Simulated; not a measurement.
Born–Oppenheimer molecular dynamics of ClH₅OSi₂ (9 atoms, charge 0, multiplicity 1). It goes on from the last frame of an earlier run, with new velocities.

Theory: RKS r2SCAN-D4/def2-SVP.

```json
{
 "ensemble": "NVT, Nosé–Hoover chain",
 "time step": "2 fs",
 "steps asked": "40",
 "set temperature": "700 K",
 "thermostat": "time constant 100 fs, chain length 3 (defaults)",
 "seed": "725462"
}
```

First frame:

```xyz
9
Properties=species:S:1:pos:R:3
Si 0.228 0.016 0.096
Cl -0.425 0.600 1.962
H 1.645 -0.087 0.045
H -0.341 1.019 -0.808
O -0.494 -1.472 -0.206
Si -1.669 -2.466 0.499
H -1.172 -3.056 1.842
H -3.017 -1.843 0.752
H -1.970 -3.571 -0.505
```

Problem. What does the run give?

Solution. The run went to its last step.

```yaml
steps_done: 40
time_covered: 80 fs
mean_temperature_over_the_second_half: 479 K
spread_of_the_potential_energy_over_the_second_half: 13.1 meV per atom
mean_potential_energy_of_the_second_half_above_the_start: 30.8 meV per atom
```

The conserved energy stayed within 4.9 meV per atom of its start (net change 1.6 meV per atom), so there is no drift, though single steps change it by up to 46 meV in the whole system, a sign of fast motions only just resolved. The mean temperature of the second half is 32 % below the set value. A step of 2 fs is long for free X–H stretches (periods near 10 fs) and can bias their spread and the temperature. A run of 0.08 ps of so small a system gives no equilibrium averages.

Problem. What happens to the structure?

Solution. The same pairs are bonded in the first frame and the last. Pairs count as bonded within 1.25 times the sum of covalent radii (0.12 Å more for H–H). Another seed would give other details.

Problem. How do temperature and energy run in time?

Solution. 
```
time (fs)  T (K)  potential energy less start (eV)  conserved less start (meV/atom)
        0    700                             0.000                             0.00
        2    604                             0.093                             0.72
        4    360                             0.336                             3.18
        6    284                             0.410                             3.74
        8    416                             0.262                             0.51
       10    398                             0.279                             0.47
       12    313                             0.393                             4.65
       14    505                             0.186                             0.75
       16    633                             0.066                             0.11
       18    525                             0.181                             1.99
       20    434                             0.280                             3.79
       22    549                             0.155                             1.25
       24    572                             0.118                            -0.75
       26    371                             0.347                             4.35
       28    404                             0.297                             1.98
       30    531                             0.168                             0.23
       32    455                             0.251                             1.64
       34    345                             0.371                             3.65
       36    429                             0.283                             2.13
       38    508                             0.187                            -0.76
       40    334                             0.384                             3.32
       42    318                             0.398                             3.03
       44    499                             0.214                             0.49
       46    525                             0.201                             1.39
       48    467                             0.274                             3.25
       50    542                             0.204                             2.62
       52    649                             0.083                            -0.43
       54    487                             0.254                             1.77
       56    344                             0.407                             4.09
       58    445                             0.289                             0.78
       60    448                             0.295                             1.30
       62    359                             0.399                             3.58
       64    452                             0.318                             3.50
       66    690                             0.076                             0.02
       68    672                             0.100                             0.19
       70    520                             0.285                             4.84
       72    613                             0.170                             0.70
       74    602                             0.185                             0.63
       76    382                             0.410                             3.00
       78    270                             0.530                             4.76
       80    451                             0.342                             1.64
```

Time of the run: 2.2 min on 2 threads of Arm Neoverse V1 (shared host), peak memory 0.14 GiB.
